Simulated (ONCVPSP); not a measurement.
How hard is this As ONCV potential?

* Element: As
* Generator: ONCVPSP 4.0.1
* Type: optimised norm-conserving Vanderbilt (ONCV)
* Functional: PBE
* Relativity: fully relativistic
* Frozen core: [Ar] 3d10
* Valence charge: 5
* Reference configuration: 4s2 4p3
* Partial waves: 4s: rc 1.55 bohr, ncon 4, nbas 9, qcut 3.8 1/bohr, local; 4p: rc 1.55 bohr, ncon 4, nbas 9, qcut 4.5 1/bohr, 2 projectors, debl 3.4 Ha
* Local potential: the s channel
* Core correction: none

Open shells are filled in proportion to 2j + 1.

Task: For each optimised wave give the share of its norm inside rc, the residual kinetic energy above qcut (Ha) and the cutoffs (Ha) for errors of 10, 1, 0.1 and 0.01 mHa per electron.

Result:

| wave | norm inside rc | residual KE | 10 mHa | 1 mHa | 0.1 mHa | 0.01 mHa |
| --- | --- | --- | --- | --- | --- | --- |
| 4s | 0.322 | 5.5e-03 | 6.4 | 20.3 | 87.6 | 102.4 |
| 4p j=3/2 | 0.151 | 2.8e-04 | 2.5 | 8.1 | 14.6 | 50.0 |
| p projector 2 j=3/2 | 0.109 | 1.3e-02 | 11.5 | 122.1 | 147.6 | 188.7 |
| 4p j=1/2 | 0.162 | 3.7e-04 | 2.6 | 8.4 | 17.3 | 50.6 |
| p projector 2 j=1/2 | 0.110 | 1.1e-02 | 10.7 | 96.1 | 145.4 | 184.3 |

The occupied waves need 20 Ha and 88 Ha for 1 and 0.1 mHa. The cutoffs count occupied waves only; projector 2 of the p channel, the hardest unoccupied one, needs 122 Ha at the loose tolerance.

Cost: the ONCVPSP run behind this needed 4.5 s on one thread (processor not recorded).
